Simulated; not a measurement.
Reactions of `[OH][GaH][SeH]`.

Computed with an electronic-structure code on PBE0-D4/def2-TZVP structures; ΔE is electronic, products minus reactants. CCSD(T)/CBS adds triple-zeta CCSD(T) − MP2 to the extrapolated MP2 energy (def2 sets, frozen cores). This one scheme is used for every species. def2 core potentials past Kr. For As, Ga, Se, Zr outer-core shells are correlated without core-valence functions, which leaves a few kJ/mol of doubt a bond. Scalar relativity is left out up to krypton. Each species was taken in one conformer, which may not be the lowest.

| reaction | HF/CBS(def2) (kJ/mol) | CCSD/CBS(def2) (kJ/mol) |
| --- | --- | --- |
| `[OH][GaH][SeH]` + `CO[AsH][SiH3]` → `C[O][GaH][SeH]` + `O[AsH][SiH3]` | 6 | 8 |
| `[OH][GaH][SeH]` + `CB(F)CCl` → `Cl[CH2][GaH][SeH]` + `CB(O)F` | -68 | -71 |
| `[OH][GaH][SeH]` + `C=CCCF` → `[F][GaH][SeH]` + `C=CCCO` | -20 | -22 |
| `[OH][GaH][SeH]` + `C[O][Zr]([OH])([SeH])[O]C` → `C[O][Zr]([SeH])([SeH])[O]C` + `[OH][GaH][OH]` | 67 | 59 |
| `[OH][GaH][SeH]` + `[CH3][Al]([OH])[SiH2]F` → `[OH][GaH][SiH2]F` + `[CH3][Al]([OH])[SeH]` | -26 | -31 |
| `[OH][GaH][SeH]` + H₂ → `[OH][GaH2]` + H₂Se | 73 | 88 |
| `[OH][GaH][SeH]` + `[NH]1[AlH][SiH2]1` → `[SeH][SiH]1[NH][AlH]1` + `[OH][GaH2]` | 42 | 34 |
| `[OH][GaH][SeH]` + `C[SiH2]N` → `C[SiH](N)[SeH]` + `[OH][GaH2]` | 44 | 36 |
| `[OH][GaH][SeH]` + H₂O → `[OH][GaH][OH]` + H₂Se | 38 | 45 |

Q: Give the CCSD(T)/CBS values in the same order. (Estimate.)

A: The calculation gave: 9, -71, -22, 54, -31, 92, 32, 35, 46 kJ/mol.

Largest T1 diagnostic: 0.015, for `C[O][Zr]([OH])([SeH])[O]C`.

Wall times of runs on species here (2 to 15 atoms): PBE0-D4/def2-TZVP relaxation (24 runs), 0.15 s to 8 min each on 2 to 4 threads, plus one NVIDIA H100 GPU for 2 of the runs; PBE0-D4/def2-TZVP vibrational analysis (19 runs), 0.15 s to 13 min each on 2 to 4 threads, plus one NVIDIA H100 GPU for one of the runs. They ran on various AMD EPYC, Arm Neoverse and Intel Xeon processors (where recorded). Some hosts and some GPUs were shared with other jobs. The program was a development build.
